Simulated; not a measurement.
HfCp2Br2 (C10H10Br2Hf). The state is a singlet with charge 0. Geometry PBE-D4/def2-SVP.

```xyz
23

Hf   -0.402   -0.448    0.337
C     1.683    0.961    0.529
C     2.005   -0.300    1.105
C     1.237   -0.445    2.304
C     0.437    0.717    2.458
C     0.689    1.581    1.348
H     2.126    1.386   -0.379
H     2.717   -1.033    0.707
H     1.242   -1.317    2.968
H    -0.281    0.901    3.264
H     0.225    2.561    1.177
C    -0.495    0.996   -1.720
C    -1.832    0.558   -1.515
C    -1.870   -0.855   -1.713
C    -0.561   -1.286   -2.069
C     0.298   -0.151   -2.056
H    -0.141    2.032   -1.653
H    -2.680    1.188   -1.226
H    -2.750   -1.499   -1.590
H    -0.259   -2.318   -2.279
H     1.368   -0.153   -2.297
Br   -0.142   -2.994    0.683
Br   -2.615   -0.083    1.619
```

In the def2 sets Hf takes a core potential; there is no spin–orbit coupling.

Question: Estimate the orbital energies around the gap (eV) with PBE-D4/def2-SVP, PBE-D4/def2-TZVP, r2SCAN-D4/def2-TZVP, PBE0-D4/def2-SVP, PBE0-D4/def2-TZVP.

Answer: 
| orbital | PBE-D4/def2-SVP | PBE-D4/def2-TZVP | r2SCAN-D4/def2-TZVP | PBE0-D4/def2-SVP | PBE0-D4/def2-TZVP |
| --- | --- | --- | --- | --- | --- |
| HOMO−9 | -7.73 | -7.75 | -8.08 | -9.01 | -8.99 |
| HOMO−8 | -7.59 | -7.60 | -7.95 | -8.85 | -8.83 |
| HOMO−7 | -7.48 | -7.48 | -7.74 | -8.74 | -8.69 |
| HOMO−6 | -7.25 | -7.26 | -7.52 | -8.45 | -8.42 |
| HOMO−5 | -7.18 | -7.20 | -7.47 | -8.44 | -8.42 |
| HOMO−4 | -6.98 | -7.02 | -7.27 | -8.19 | -8.17 |
| HOMO−3 | -6.96 | -6.98 | -7.23 | -8.14 | -8.12 |
| HOMO−2 | -6.07 | -6.12 | -6.39 | -7.20 | -7.20 |
| HOMO−1 | -5.92 | -5.96 | -6.22 | -7.06 | -7.05 |
| HOMO | -5.79 | -5.81 | -6.03 | -6.87 | -6.83 |
| LUMO | -2.56 | -2.58 | -2.45 | -1.81 | -1.77 |
| LUMO+1 | -1.62 | -1.65 | -1.51 | -0.85 | -0.83 |
| LUMO+2 | -1.15 | -1.17 | -0.96 | -0.33 | -0.28 |
| LUMO+3 | -0.75 | -0.81 | -0.60 | 0.10 | 0.09 |
| LUMO+4 | -0.32 | -0.43 | -0.10 | 0.52 | 0.35 |
| LUMO+5 | -0.03 | -0.22 | 0.19 | 0.79 | 0.61 |

Wall-clock times with 23 atoms in the input: PBE-D4/def2-SVP single point, 11 s; PBE0-D4/def2-SVP single point, 18 s; PBE-D4/def2-TZVP single point, 25 s; r2SCAN-D4/def2-TZVP single point, 40 s; PBE0-D4/def2-TZVP single point, 55 s. They ran on 4 threads of Arm Neoverse V1. Launch command: `dft run in.yaml --threads 4 --pin off --events-out ev --progress --plain --max-ram 6963MiB`. The times give a sense of scale, and aren't a controlled comparison. The hosts were shared, so the times are rough. The program was a development build.
